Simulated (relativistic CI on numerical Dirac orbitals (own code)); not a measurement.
**Forbidden transitions in Ac57+**

Computed by Dirac-Coulomb-Breit CI, separate exchange-only KLI orbitals for each configuration, a model potential for QED, unscaled Slater integrals (own radial code, finite nucleus).

Configurations in the expansion (outside the closed core [Ar] 3d10): 4s²4p², 4s4p³, 4s²4p4d, 4p⁴, 4s²4d², 4s²4p4f, 4s4p²4d, 4s²4f², 4s4p²4f, 4p²4d², 4s²4d4f, 4p³4d, 4s4p4d², 4p²4f², 4p³4f, 4s4p4d4f. Levels of other configurations are missing.

```tsv
λ vac (Å)	Lower	Upper	Type	A (s⁻¹)	log gf
44.902	4s²4p² ³P1 [2]	4s²4p² ¹S0 [11]	M1	1.76e+08	-4.27
45.840	4s²4p² ¹D2 [3]	4s²4p² ¹S0 [11]	E2	2.37e+07	-5.13
46.981	4s²4p² ³P1 [2]	4s²4p² ³P2 [8]	M1	7.96e+07	-3.88
47.770	4s²4p² ³P0 [1]	4s²4p² ¹D2 [3]	E2	7.59e+06	-4.89
48.008	4s²4p² ¹D2 [3]	4s²4p² ³P2 [8]	E2	1.37e+07	-4.63
48.008	4s²4p² ¹D2 [3]	4s²4p² ³P2 [8]	M1	7.82e+07	-3.87
48.833	4s²4p² ³P0 [1]	4s²4p² ³P1 [2]	M1	9.97e+07	-3.97
49.890	4s²4p4d ³P°2 [9]	4s²4p4d ³F°4 [30]	E2	4.90e+06	-4.78
50.127	4s²4p4d ³F°3 [10]	4s²4p4d ³F°4 [30]	M1	7.71e+07	-3.58
```

Terms are leading LS components. Brackets give the number of a level in order of energy, since labels repeat. The list gives strong lines, with weight on those to low levels, among the lowest 200 of 878 levels, so that lines to higher ones, which can be the strongest, are missing. Levels whose partners in the same complex of configurations lie outside the list can be far off, and so can their lines. Rates are taken at the computed energies, electric ones in the length gauge.

At this charge energies of transitions that change n are usually good to better than 1 %, and those within a shell (Δn = 0) to a few per cent.

LS names give the leading component of a level, which can be under half, so a name can repeat, a term be missing and a line seem to break the LS rules.

The calculation behind this took 1.4 s of wall time on one thread (processor not recorded).
